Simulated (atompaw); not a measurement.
## Pseudopotential generation for Pb (Z = 82): PAW (atompaw), PBEsol, scalar-relativistic.

```
Element                 : Pb
Generator               : atompaw 4.2.0.5
Type                    : PAW
Functional              : PBEsol
Relativity              : scalar-relativistic
Frozen core             : [Xe] 4f14 5d10
Valence charge          : 4
Reference configuration : 6s2 6p2
Partial waves           : 6s (bound): rc 1.65 bohr; 6s channel at 0.05 Ry: rc 1.90 bohr; 6p (bound): rc 1.90 bohr; 6p channel at 1.3 Ry: rc 1.90 bohr; 6d channel at 0.3 Ry: rc 1.90 bohr
Local potential         : bessel scheme, radius 1.35 bohr
Core correction         : smooth core density matched at 1.30 bohr
Augmentation charge     : sinc compensation charge, radius 1.65 bohr; PAW radius 1.90 bohr; waves and projectors: custom polynom vanderbiltortho
```

All-electron outer shells of the reference configuration (PBEsol, scalar-relativistic, ld1.x):

| shell | level (eV) | outermost node (bohr) | outermost maximum (bohr) |
| --- | --- | --- | --- |
| 5p | -85.81 | 0.49 | 0.88 |
| 5d | -21.16 | 0.52 | 1.07 |
| 6s | -12.10 | 1.01 | 1.95 |
| 6p | -3.52 | 1.18 | 2.63 |

**Question.** Is a potential produced?

**Answer.** No. atompaw 4.2.0.5 stopped with "atompaw: The overlap operator has at least one negative eigenvalue!": the overlap operator built from these waves and projectors is not positive definite.

The atompaw run behind this lasted 9.4 s of wall time on one thread (processor not recorded).
